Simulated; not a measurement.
Results at the PBE0-D4/def2-TZVP geometry: zero-point energy (PBE0-D4/def2-TZVP) 147.3 kJ/mol; LUMO energy (B3LYP/def2-TZVPP) -1.25 eV; LUMO energy (PBE0/def2-TZVPP) -0.93 eV.

Each molecule was computed in one conformer, which needn't be the lowest.

Q: Which molecule gave them?
A. `[SH][GaH][Cl]`
B. `[NH2][Ga]([Cl])[O][SiH3]`
C. `C[O][GaH][OH]`
D. `N#[C][Ga]([F])[F]`

A: B. The others give `N#[C][Ga]([F])[F]`: 31.8, -2.80, -2.49; `[SH][GaH][Cl]`: 46.4, -1.69, -1.45; `C[O][GaH][OH]`: 163.4, -0.83, -0.53.

B3LYP here is the variant with VWN-RPA as its local correlation; programs differ in this.

Wall times of runs on species here: PBE0-D4/def2-TZVP vibrational analysis (4 runs), 21 s to 2.4 min each. They ran on 2 threads of AMD EPYC 7R13 (where recorded), plus one NVIDIA H100 GPU for 3 of the runs. Some shared hosts and GPUs; development build.
